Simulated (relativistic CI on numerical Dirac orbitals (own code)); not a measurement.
Method of calculation: Dirac-Coulomb-Breit CI, orbitals from a KLI potential per configuration, a model potential for QED, unscaled Slater integrals (own radial code, finite nucleus).

The strongest absorption lines from the ground level of an ion, among the configurations computed and to levels below about 860 eV (vacuum wavelength in Å, gf): 18.578 (0.011), 21.784 (0.00056), 21.840 (0.11), 22.565 (0.00041), 22.821 (9e-05), 23.217 (6.1), 23.382 (0.0011), 24.199 (1.3).

(1) Which ion is it?
A. Ts LX
B. Bh L
C. No XLV
D. Cn LV

## Answers

(1) D. Cn LV has 58 electrons and the ground level 4s2 4p6 4d10 4f12 3H_6; the strongest line goes to 4s2 4p6 4d9 4f13 3G°_5. The pattern of lines fixes the number of electrons, and along that sequence the line energies rise steadily with the charge (about as its square where n changes within one kind of shell, about linearly where n is kept but much faster in heavy ions where fine structure, which grows about as Z⁴, sets the gap, and irregularly where shells cross), which fixes Z. Configurations outside the model, such as inner-shell arrays, can give stronger lines. At this charge energies of transitions that change n are usually good to better than 1 %, and those within a shell (Δn = 0) to a few per cent.

LS names give the leading component of a level, which can be under half, so a name can repeat, a term be missing and a line seem to break the LS rules.

Timing: the calculation behind this took 1.7 s of wall time on one thread (processor not recorded).
